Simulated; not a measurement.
Gas-phase electronic energies from the program, PBE0-D4/def2-TZVP geometries. CCSD(T)/CBS is the MP2 limit (def2-TZVPP, def2-QZVPP) plus CCSD(T) − MP2 in def2-TZVPP, frozen cores. This one scheme is used for every species. One conformer a species, not always the lowest.

Reaction (formal exchange of groups at the Si–B bond): `BS[SiH2]BC` + CH₄ → `BS[SiH2]C` + `BC`

```csv
species,SCS-MP2/def2-QZVPP energy (Eh)
`BS[SiH2]BC`,-779.20611
CH₄,-40.43589
`BS[SiH2]C`,-753.85725
`BC`,-65.79142
```

(1) Work out ΔE.

Largest T1 diagnostic among the species: 0.014.

## Answers

(1) ΔE = (-753.85725) + (-65.79142) − (-779.20611) − (-40.43589) = -0.00667 Eh = -17.5 kJ/mol. CCSD(T)/CBS gives -11.0 kJ/mol.

In def2-TZVPP, CCSD(T) changes the Hartree–Fock value by +15.0 kJ/mol (the triples alone add +2.6 kJ/mol) and MP2 changes it by +10.0 kJ/mol. From PBE to PBE0 (25 % exact exchange), in def2-TZVPP and without D4, ΔE moves by −6.0 kJ/mol.

Wall-clock times of runs on species here: CCSD(T)/def2-TZVPP single point (4 runs), 0.55 s to 5.5 min each. They ran on 2 to 4 threads of Arm Neoverse N1 or Intel Xeon Platinum 8581C (where recorded). Some shared hosts; development build.
